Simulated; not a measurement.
A geometry relaxed with PBE0-D3(BJ)/def2-SVP run with an electronic-structure code, charge 0, multiplicity 1:

```xyz
34

C      0.5333     1.6654    -0.6319
C     -2.2083    -0.0314     1.2087
H      1.1930     1.7328     1.9921
C     -1.7296    -1.2920     1.2953
H     -1.9109    -2.6349    -1.0514
C      2.4822     0.1927    -0.3747
H      1.9490    -0.2574     2.1288
C     -1.6063     0.9112     0.2165
C     -0.9042    -2.2558    -0.8572
C     -2.1295     0.9708    -1.0787
H     -0.1864     2.8370     2.0505
C      0.6924    -1.2333     0.6497
C      0.0438    -2.2363    -1.8778
C      2.0035     1.4533    -0.4613
C     -1.3603     1.4611    -2.1317
H      0.3661    -0.8147     2.7562
C      1.1783    -1.0340     2.0528
C     -0.6106    -1.7109     0.3965
H     -0.3898     1.1756     2.6197
H      1.8704    -1.3019    -2.5507
H     -3.0649     0.2619     1.8271
H      1.6417    -1.9800     2.3817
C      1.2176    -1.5078    -1.6985
H     -3.1253     0.5630    -1.2710
H      2.7049     2.2960    -0.4605
H     -1.7794     1.5171    -3.1389
H     -2.2051    -2.0016     1.9827
C     -0.3262     1.4489     0.4655
C      1.5290    -0.9567    -0.4518
H      0.6560     1.8960    -2.7704
H      3.5646     0.0323    -0.3053
H     -0.1873    -2.6753    -2.8510
C      0.1060     1.7904     1.8588
C     -0.0077     1.7188    -1.9201
```

Question: Write the SMILES of this molecule.

Answer: dimethyldihydropyrene, open cyclophanediene form `Cc1c2cccc1ccc1cccc(cc2)c1C`
